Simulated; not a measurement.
Vertical singlet–triplet gap (eV) of eight silicon and germanium compounds: PBE beside PBE0, computed with an electronic-structure code for isolated molecules in the bases named; differences from unrounded values. The eight are the first of their class met in an unordered collection, after screening for sound electronic states; none was chosen by its value. Functionals give these values as differences of separate SCF runs (ΔSCF), EOM-CCSD as a root; each molecule has one DFT geometry for both levels.

| molecule | basis | PBE0 | PBE | difference |
|---|---|---|---|---|
| Si(Cl)2(H)(NHMe) (CH5Cl2NSi), SMILES CN[SiH](Cl)Cl | def2-SVPD | 6.13 | 5.78 | -0.35 |
| C₂H₉N₃Si, SMILES C/C=N/[SiH](N)N | def2-SVPD | 3.70 | 3.71 | 0.01 |
| C3H8Si, SMILES C/C=C\[SiH3] | def2-SVPD | 3.91 | 4.04 | 0.13 |
| ClF3H2Si2, SMILES F[Si](F)(F)[SiH2]Cl | def2-SVPD | 5.77 | 5.34 | -0.42 |
| C3H12Si3, SMILES C=CC([SiH3])([SiH3])[SiH3] | def2-SVPD | 3.95 | 4.04 | 0.09 |
| Si(F)3(SeH) (F₃HSeSi), SMILES [SeH][Si](F)(F)F | def2-SVPD | 5.25 | 5.17 | -0.07 |
| CH10O2Si3, SMILES OC[Si](O)([SiH3])[SiH3] | def2-SVPD | 4.89 | 4.46 | -0.43 |
| CH12N2Si3, SMILES N[SiH2]C(N)([SiH3])[SiH3] | def2-SVPD | 5.08 | 4.54 | -0.54 |

PBE lies below PBE0 in 5 and above it in 3 of the eight; the mean signed difference is -0.20 and the largest -0.54 eV.
